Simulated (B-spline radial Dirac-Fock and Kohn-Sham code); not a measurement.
The computed values come from an atomic code on a B-spline grid: Dirac-Fock densities.

**Question.** This computed X-ray form factor belongs to an atom or ion in its tabulated ground configuration. Which?

```csv
sin θ/λ (Å⁻¹),f₀
0.05,32.885
0.15,31.993
0.25,30.367
0.3,29.357
0.35,28.263
0.7,20.546
1.2,13.017
1.4,10.848
4,3.338
```

**Answer.** Cd¹⁵⁺, with 33 electrons in [Ar] 3d10 4s2 4p3. f₀ tends to the number of electrons as s goes to zero, which the first rows give only roughly, and the rate of fall reflects the nuclear charge, 48.

**Question.** This computed X-ray form factor belongs to an atom or ion in its tabulated ground configuration. Which?

```
sin θ/λ (Å⁻¹)      f₀
         0.17  67.754
         0.31  63.079
         0.58  50.967
         1.08  32.805
         1.32  27.115
         1.63  21.665
            2  17.399
         2.46  14.378
         3.73   9.462
```

**Answer.** Pa²¹⁺, with 70 electrons in [Xe] 4f14 5d2. f₀ tends to the number of electrons as s goes to zero, which the first rows give only roughly, and the rate of fall reflects the nuclear charge, 91.

**Question.** This computed X-ray form factor belongs to an atom or ion in its tabulated ground configuration. Which?

| sin θ/λ (Å⁻¹) | f₀ |
| --- | --- |
| 0.05 | 46.920 |
| 0.25 | 45.070 |
| 0.32 | 43.905 |
| 0.52 | 39.507 |
| 0.66 | 35.882 |
| 0.85 | 30.894 |
| 1.37 | 20.533 |
| 1.75 | 16.592 |
| 7.5 | 3.196 |

**Answer.** Pt³¹⁺, with 47 electrons in [Kr] 4d10 4f1. f₀ tends to the number of electrons as s goes to zero, which the first rows give only roughly, and the rate of fall reflects the nuclear charge, 78.

**Question.** This computed X-ray form factor belongs to an atom or ion in its tabulated ground configuration. Which?

```
sin θ/λ (Å⁻¹)      f₀
          0.1  53.912
         0.25  45.791
          0.3  42.836
          0.5  33.160
          0.6  29.543
          1.1  18.470
          1.2  17.284
          1.4  15.386
            6   2.781
```

**Answer.** Pm⁵⁺, with 56 electrons in [Kr] 4d10 4f3 5s2 5p5. f₀ tends to the number of electrons as s goes to zero, which the first rows give only roughly, and the rate of fall reflects the nuclear charge, 61.

**Question.** This computed X-ray form factor belongs to an atom or ion in its tabulated ground configuration. Which?

```tsv
sin θ/λ (Å⁻¹)	f₀
0.05	27.990
0.2	27.839
0.25	27.748
0.6	26.591
1	24.316
1.8	18.211
3	10.315
4	6.935
6	4.605
```

**Answer.** Po⁵⁶⁺, with 28 electrons in [Ar] 3d10. f₀ tends to the number of electrons as s goes to zero, which the first rows give only roughly, and the rate of fall reflects the nuclear charge, 84.
